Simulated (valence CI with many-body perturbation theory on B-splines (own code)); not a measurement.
Energy levels of Cn X

Method: configuration interaction combined with many-body perturbation theory (CI+MBPT): three valence electrons over a frozen Dirac-Fock core [Rn] 5f14, a basis of 9 s, 9 p, 10 d, 8 f, 5 g, 3 h, 1 i functions for each j, with the one-electron correlation potential Σ1, the two-electron term Σ2, the three-electron term Σ3, Breit, model QED; selected CI, second order for the rest, scaled by the run's own slope (own B-spline code, finite nucleus).

No measured levels were compared; by estimate terms of the open shell hold to 2 to 4 % of their energy, and close levels can change places. Core correlation moves these levels by up to 14000 cm⁻¹, and in measured spectra 5 to 20 % of such shifts remained as error; rates that hang on mixing are uncertain with them. The list stops below the first excitations out of the core. The start configuration was taken from a lighter ion of the sequence.

Levels 1 to 45 of 47, with energies above the lowest level, (6d3/2^3) J=3/2. "Leading %" is the weight of the configuration and term that name the level; weights of strongly mixed levels are sums over their largest components and can fall short. In the jj column 3d3/2^4 stands for four electrons in 3d with j = 3/2. Lifetimes count E1, E2, E3, M1 and M2 decay at the calculated energies, and are blank where another channel may lead or the interval is too uncertain; long ones can be off by a factor of two.

```csv
No.,Configuration,Term,J,E (cm⁻¹),Leading %,Lifetime,Leading jj
1,6d³,⁴F,3/2,0,52,,6d3/2^3 (95 %)
2,6d³,⁴F,5/2,31532,86,1.20 ms,6d3/2^2 6d5/2 (98 %)
3,6d³,⁴P,3/2,37321,39,1.46 ms,6d3/2^2 6d5/2 (96 %)
4,6d³,²G,7/2,40970,45,65.5 ms,6d3/2^2 6d5/2 (92 %)
5,6d³,⁴P,1/2,41806,57,3.77 ms,6d3/2^2 6d5/2 (99 %)
6,6d³,²G,9/2,42277,42,55.7 s,6d3/2^2 6d5/2 (98 %)
7,6d³,⁴P,5/2,61855,49,5.00 ms,6d3/2^2 6d5/2 (85 %)
8,6d³,⁴F,7/2,72367,57,580 μs,6d3/2 6d5/2^2 (96 %)
9,6d³,⁴F,9/2,76469,53,1.02 ms,6d3/2 6d5/2^2 (95 %)
10,6d³,⁴P,3/2,80361,42,453 μs,6d3/2 6d5/2^2 (98 %)
11,6d³,²P,1/2,81399,56,758 μs,6d3/2 6d5/2^2 (98 %)
12,6d³,²H,11/2,86030,100,2.28 ms,6d3/2 6d5/2^2 (100 %)
13,6d³,²D,5/2,86211,43,952 μs,6d3/2 6d5/2^2 (85 %)
14,6d³,²D,5/2,91362,47,1.42 ms,6d3/2 6d5/2^2 (93 %)
15,6d³,²F,7/2,93606,82,1.71 ms,6d3/2 6d5/2^2 (96 %)
16,6d³,²D,3/2,108800,59,656 μs,6d3/2 6d5/2^2 (76 %)
17,6d³,²G,9/2,116470,53,457 μs,6d5/2^3 (96 %)
18,6d³,²D,3/2,129380,63,444 μs,6d5/2^3 (75 %)
19,6d²7s,⁴F,3/2,136880,81,160 μs,6d3/2^2 7s (95 %)
20,6d³,²D,5/2,139070,63,299 μs,6d5/2^3 (90 %)
21,6d²7s,⁴F,5/2,143140,53,94.7 μs,6d3/2^2 7s (91 %)
22,6d²7s,⁴P,1/2,160470,69,71.7 μs,6d3/2^2 7s (90 %)
23,6d²7s,⁴F,7/2,174880,90,86.9 μs,6d3/2 6d5/2 7s (97 %)
24,6d²7s,⁴F,5/2,180080,43,77.4 μs,6d3/2 6d5/2 7s (94 %)
25,6d²7s,⁴P,3/2,185130,86,74.4 μs,6d3/2 6d5/2 7s (99 %)
26,6d²7s,²G,9/2,188320,50,78.4 μs,6d3/2 6d5/2 7s (89 %)
27,6d²7s,²F,5/2,189310,49,57.0 μs,6d3/2 6d5/2 7s (97 %)
28,6d²7s,²D,3/2,195550,40,61.8 μs,6d3/2 6d5/2 7s (89 %)
29,6d²7s,²G,7/2,195880,71,67.5 μs,6d3/2 6d5/2 7s (98 %)
30,6d²7s,²P,1/2,201470,76,53.3 μs,6d3/2 6d5/2 7s (92 %)
31,6d²7s,⁴F,9/2,220700,50,62.6 μs,6d5/2^2 7s (90 %)
32,6d²7s,²D,5/2,228500,52,55.9 μs,6d5/2^2 7s (98 %)
33,6d²7s,²F,7/2,231060,63,47.1 μs,6d5/2^2 7s (96 %)
34,6d²7s,²P,3/2,238170,58,47.6 μs,6d5/2^2 7s (91 %)
35,6d²7p,⁴G°,5/2,246210,53,226 ps,6d3/2^2 7p1/2 (98 %)
36,6d²7s,²S,1/2,255390,74,45.1 μs,6d5/2^2 7s (96 %)
37,6d²7p,²D°,3/2,256490,41,58.9 ps,6d3/2^2 7p1/2 (97 %)
38,6d²7p,⁴D°,1/2,270900,43,69.7 ps,6d3/2^2 7p1/2 (96 %)
39,6d²7p,⁴G°,7/2,288690,57,109 ps,6d3/2 6d5/2 7p1/2 (99 %)
40,6d²7p,⁴F°,5/2,289630,36,77.8 ps,6d3/2 6d5/2 7p1/2 (99 %)
41,6d²7p,⁴D°,3/2,296630,29,79.8 ps,6d3/2 6d5/2 7p1/2 (97 %)
42,6d²7p,⁴P°,1/2,298960,45,74.4 ps,6d3/2 6d5/2 7p1/2 (99 %)
43,6d7s²,²D,3/2,299880,97,282 ns,6d3/2 7s^2 (97 %)
44,6d²7p,²H°,9/2,300950,43,91.4 ps,6d3/2 6d5/2 7p1/2 (95 %)
45,6d²7p,²D°,5/2,301810,27,54.0 ps,6d3/2 6d5/2 7p1/2 (97 %)
```

The ionisation energy to 6d² ³F2 of the next ion comes out as 136.38 eV. All 47 levels together are meant to be complete up to 313580 cm⁻¹.

The calculation behind this took 2.6 min (wall time) on one thread of Intel Xeon at 2.3 GHz. The host was shared with other jobs.
